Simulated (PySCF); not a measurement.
# Structure elucidation problem

The spectra below were simulated for a compound C5H12FNSi2.

1H NMR (400 MHz, computed): δ 6.04 (m, 1H), 6.01 (m, 1H), 5.65 (br s, 1H), 5.37 (br s, 1H), 5.05 (m, 2H), 4.73 (s, 3H), 2.02 (s, 3H).

13C{1H} NMR (computed): δ 150.5 (C), 142.6 (CH), 129.4 (CH2), 123.5 (CH), 25.3 (CH3).

Relativity neglected, single conformer, no solvent model, one averaged value for each set of equivalent atoms. Shieldings: GIAO PBE0/pcSseg-1; structure optimised with GFN2-xTB; PySCF 2.14.0 with density-fitted response routines.

Scale: 1H and 13C against TMS (reference shieldings calculated alike).

Q: Which candidate is it?
A. F[SiH2]N([SiH3])/C=C\C1CC1
B. C=C(F)[Si@@H]1C[C@@H]1N(C)[SiH3]
C. C=C(C)/C=C\N([SiH3])[SiH2]F

A: C. 

1. The formula gives 2 degrees of unsaturation (no ring in the answer).
2. 5 carbon signals for 5 carbons: no two carbons are equivalent.
3. Carbon types of the structure: 1 × C, 2 × CH, 1 × CH2, 1 × CH3, leaving 5 H on heteroatoms.
4. δC 150.5: fully substituted alkene carbon; the olefinic region.
5. δC 142.6: alkene carbon bearing nitrogen; an sp2 carbon further deshielded by the attached heteroatom.
6. δC 129.4: terminal =CH2 carbon; as expected for a trigonal carbon in a double bond.
7. δC 123.5: β carbon of an enol-ether or enamine type C=C.
8. δC 25.3: allylic methyl carbon; a saturated carbon with 1 carbon neighbour and no heteroatom attached.

The others: C=C(F)[Si@@H]1C[C@@H]1N(C)[SiH3] would give 8 signals for carbon-bound and other non-exchanging H, not 7; F[SiH2]N([SiH3])/C=C\C1CC1 would give 4 carbon signals, not 5.

Splittings by 19F in the carbon and heteronuclear signals aren't shown, as no couplings were computed. Shifts are as computed. Against solution values, carbons near 30 ppm lie about +3 ppm off and those near 130 ppm about +5 ppm. Of 1211 compounds with measured shifts, 218 miss one by over three times the rms of a fit or turn the order of signals round; such compounds aren't used in these exercises. No couplings were computed; multiplicities are counted from neighbouring protons, with m where these are inequivalent, close in shift, in a saturated or five-membered ring or joined by F or P, and br s for small geminal =CH2 splittings.

Run times: 3 timed runs behind this (PBE0/pcSseg-1 NMR shielding; inputs of 21 atoms) took 71 s to 2.5 min of wall time each, on one thread of AMD EPYC or AMD EPYC 7R43. The hosts were shared with other jobs.
